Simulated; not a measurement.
Reactions of `N#[C][Sn]([F])([F])[C]#N`.

Calculated with an electronic-structure code (gas phase, PBE0-D4/def2-TZVP geometries, no zero-point term in ΔE). CCSD(T)/CBS is the MP2 limit (def2-TZVPP, def2-QZVPP) plus CCSD(T) − MP2 in def2-TZVPP, frozen cores. This one scheme is used for every species. def2 core potentials past Kr. For Ge, Sn outer-core shells are correlated without core-valence functions, which leaves a few kJ/mol of doubt a bond. Scalar relativity is left out up to krypton. One conformer a species, not always the lowest.

**Question.** Order these by ΔE at CCSD(T)/CBS, lowest first. (Best estimate.)
A. `N#[C][Sn]([F])([F])[C]#N` + `CC1=CCC=C1` → `[CH3][Sn]([F])([F])[C]#N` + `N#CC1=CCC=C1`
B. `N#[C][Sn]([F])([F])[C]#N` + acetaldehyde → `N#[C][SnH]([F])[F]` + `CC(=O)C#N`
C. `N#[C][Sn]([F])([F])[C]#N` + `[F][GeH]([F])[Cl]` → `N#[C][Ge]([F])([F])[Cl]` + `N#[C][SnH]([F])[F]`
D. `N#[C][Sn]([F])([F])[C]#N` + `CC(Cl)(Cl)Cl` → `[CH3][Sn]([F])([F])[C]#N` + `N#CC(Cl)(Cl)Cl`
E. `N#[C][Sn]([F])([F])[C]#N` + ethanol → `CCOC#N` + `N#[C][SnH]([F])[F]`

**Answer.** A (-51.9 kJ/mol), C (-0.2 kJ/mol), B (+13.3 kJ/mol), D (+26.0 kJ/mol), E (+60.9 kJ/mol).

Largest T1 diagnostic: 0.015, for `N#[C][Sn]([F])([F])[C]#N`.

Wall times of runs on species here: PBE0-D4/def2-TZVP vibrational analysis (13 runs), 21 s to 4 min each. They ran on 2 to 4 threads of various AMD EPYC, Arm Neoverse and Intel Xeon processors (where recorded), plus one NVIDIA H100 GPU for 4 of the runs. Some shared hosts and GPUs; development build.
